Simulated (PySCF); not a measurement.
C4F5, SMILES FC1=C(F)C(F)(F)[C]1F (connectivity only; charge and spin as stated), charge +1, multiplicity 1. Heavy atoms are numbered as in [F:1][C:2]1[C:3]([F:4])=[C:5]([F:6])[C:7]1([F:8])[F:9].

Coordinates come from a B3LYP-D3(BJ)/def2-SVP optimisation. The multiplicity is an assumed one; other spin states were not compared. The isomer is the one that the SMILES or the coordinates give; other isomers of the formula were not compared.

Method: ωB97X/def2-TZVP in PySCF.

ESP charges are fitted to the potential on shells at 1.4 to 2.0 van der Waals radii. Atomic charges (e), one atom of each kind:

| atom | IAO | meta-Löwdin | Mulliken | ESP fit |
|---|---|---|---|---|
| F1 | -0.09 | -0.07 | 0.00 | 0.08 |
| C2 | 0.44 | 0.43 | 0.19 | 0.21 |
| C3 | 0.30 | 0.29 | 0.32 | 0.25 |
| F4 | -0.15 | -0.14 | -0.06 | 0.00 |
| C7 | 0.59 | 0.56 | 0.56 | 0.37 |
| F8 | -0.23 | -0.22 | -0.10 | -0.10 |

Computed Mayer and Wiberg (Löwdin basis) orders of the bonds:
| bond | Mayer | Wiberg |
|---|---|---|
| F1–C2 | 1.29 | 2.07 |
| C2–C3 | 1.34 | 1.41 |
| C3–F4 | 1.24 | 1.97 |
| C3–C5 | 1.34 | 1.41 |
| C5–F6 | 1.29 | 2.07 |
| C2–C7 | 0.91 | 1.01 |
| C5–C7 | 0.91 | 1.01 |
| C7–F8 | 1.16 | 1.83 |
| C7–F9 | 1.16 | 1.83 |
